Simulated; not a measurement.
Reaction (formal exchange of groups at a C–Si bond): `B[SiH](C)[SiH3]` + `F/C=C/Br` → `C/C(F)=C/Br` + `B[SiH2][SiH3]`

Computed with an electronic-structure code on PBE0-D4/def2-TZVP structures; ΔE is electronic, products minus reactants. CCSD(T)/CBS is the MP2 limit (def2-TZVPP, def2-QZVPP) plus CCSD(T) − MP2 in def2-TZVPP, frozen cores. Double bonds are as drawn, so ΔE can hold a change between cis and trans. DFT in def2-TZVPP. B3LYP here is the variant with VWN-RPA as its local correlation; programs differ in this. For Br outer-core shells are correlated without core-valence functions, which leaves a few kJ/mol of doubt a bond. Scalar relativity is left out up to krypton.

`B[SiH](C)[SiH3]`:

Cartesian coordinates in Å:
```
B 0.711 -1.524 -1.165
Si 0.400 -0.362 0.414
C -1.220 -0.599 1.342
Si 0.406 1.757 -0.624
H 1.814 -1.684 -1.601
H -0.200 -1.992 -1.785
H 1.549 -0.342 1.367
H -1.363 0.182 2.091
H -1.234 -1.565 1.852
H -2.064 -0.570 0.649
H 1.708 2.033 -1.290
H -0.672 1.851 -1.646
H 0.163 2.814 0.397
```

`F/C=C/Br`:

```xyz
6

F    -1.805    0.057   -0.359
C    -0.572    0.409    0.008
C     0.422   -0.455   -0.053
Br    2.156    0.025    0.458
H    -0.498    1.437    0.342
H     0.297   -1.473   -0.395
```

`C/C(F)=C/Br`:

Cartesian coordinates in Å:
```
C -0.159 -0.123 -1.202
C -0.126 0.374 0.192
F -0.630 1.604 0.323
C 0.339 -0.279 1.246
Br 0.342 0.426 2.976
H -1.188 -0.142 -1.571
H 0.417 0.542 -1.852
H 0.258 -1.127 -1.265
H 0.748 -1.273 1.152
```

`B[SiH2][SiH3]`:

```xyz
10

B    -0.445    0.659    1.725
Si   -1.009    0.125   -0.105
Si    1.018   -0.539   -1.106
H    -0.371   -0.147    2.606
H    -0.070    1.771    1.951
H    -1.570    1.229   -0.932
H    -1.933   -1.043   -0.160
H     1.607   -1.689   -0.369
H     1.996    0.581   -1.093
H     0.778   -0.947   -2.516
```

| species | B3LYP energy (Eh) |
| --- | --- |
| `B[SiH](C)[SiH3]` | -647.41715 |
| `F/C=C/Br` | -2751.48172 |
| `C/C(F)=C/Br` | -2790.82256 |
| `B[SiH2][SiH3]` | -608.07480 |

(1) Work out ΔE.

Largest T1 diagnostic among the species: 0.014.

Results:

(1) ΔE = (-2790.82256) + (-608.07480) − (-647.41715) − (-2751.48172) = 0.00151 Eh = +0.04 eV. CCSD(T)/CBS gives +0.07 eV.

In def2-TZVPP, CCSD(T) changes the Hartree–Fock value by +0.06 eV (the triples alone add +0.01 eV) and MP2 changes it by +0.07 eV.

Wall-clock times of runs on species here (6 to 13 atoms): PBE0-D4/def2-TZVPP single point (4 runs), 2.6 to 3.6 s each; MP2/def2-QZVPP single point (4 runs), 21 to 25 s each; PBE0-D4/def2-TZVP relaxation (4 runs), 19 to 26 s each; CCSD(T)/def2-TZVPP single point (4 runs), 53 s to 2.7 min each; PBE0-D4/def2-TZVP vibrational analysis (3 runs), 92 s to 2.6 min each. They ran on 2 to 4 threads of Arm Neoverse V1. The hosts were shared, so the times are rough. The program was a development build.
